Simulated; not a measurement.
Valence configurations of Db III (all share [Rn]). Method: scalar-relativistic Kohn-Sham, PBE, spin-unpolarised, spherical densities, point nucleus; computed with a radial shooting solver on a logarithmic mesh with Libxc functionals. Energies are relative to 5f14 6d2 7s1; eigenvalues in eV.

| valence | E (eV) | e(5f) | e(6d) | e(7p) | e(7s) |
|---|---|---|---|---|---|
| 5f14 6d2 7s1 | 0.000 | -41.008 | -18.631 | - | -20.727 |
| 5f14 6d3 | 2.252 | -39.246 | -17.528 | - | - |
| 5f14 6d1.5 7s1 7p0.5 | 3.099 | -42.885 | -19.941 | -13.443 | -21.706 |
| 5f14 6d1 7s1 7p1 | 6.502 | -44.784 | -21.247 | -14.139 | -22.670 |
| 5f14 6d2 7p1 | 8.099 | -42.890 | -20.077 | -13.653 | - |
| 5f13.5 6d2 7s1 7p0.5 | 15.132 | -45.760 | -20.716 | -13.639 | -22.120 |
| 5f13 6d1 7s2 7p1 | 31.770 | -52.646 | -24.091 | -15.005 | -24.327 |
| 5f13 6d2 7s1 7p1 | 32.215 | -50.576 | -22.820 | -14.507 | -23.480 |
| 5f12 6d2 7s1 7p2 | 72.414 | -60.370 | -27.069 | -16.143 | -26.105 |
| 5f11 6d2 7s1 7p3 | 120.93 | -70.348 | -31.366 | -17.663 | -28.625 |

NIST lists [Rn] 5f14 6d2 7s1 as the ground configuration; this level of theory agrees among the configurations tried. The energies are those of spherical spin-averaged densities, not of single terms.

Time and hardware: 10 timed runs behind this took 0.18 to 0.22 s of wall time each (median 0.19 s), on one thread (processor not recorded).
